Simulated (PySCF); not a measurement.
# Electron correlation in Rf⁷⁶⁺ (rutherfordium, charge +76)

[Ar] 3d10, closed-shell 1S. Calculation: PySCF 2.14, in an uncontracted even-tempered set (16 s from 27 bohr⁻², ratio 2.5; 13 p from 35 bohr⁻², ratio 2.5; 7 d from 35 bohr⁻², ratio 2.5; 4 f from 140 bohr⁻², ratio 2.7; 3 g from 210 bohr⁻², ratio 2.7); scalar relativity by spin-free X2C-1e. Frozen: [Ne]; 18 electrons correlated; the 23 highest virtual orbitals of each spin left out.

```json
{"level": "CCSD", "correlation energy (mhartree)": "-804.55"}
{"level": "(T)", "correlation energy (mhartree)": "-0.24"}
{"level": "CCSD(T)", "correlation energy (mhartree)": "-804.79"}
```

Diagnostics: T1 = 5.5e-05, D1 = 0.0001, largest double amplitude 0.002.

**Question.** Is a single reference adequate?

**Answer.** Yes, within this model without spin-orbit coupling: T1 lies below 0.03 and no double amplitude reaches 0.07.

At this charge the one-electron X2C treatment keeps the bare 1/r₁₂, with no two-electron picture change or Breit term. The effect here is smaller than on the frozen 1s shell; and a scalar Hamiltonian misses the large spin-orbit splitting of the p shells, which matters for ns² → np² pairs.

The PySCF run behind this took 28 s (wall time) on 2 threads of Arm Neoverse V2. The host was shared, so the time is rough. Work shared with other runs, such as the integrals, isn't counted.
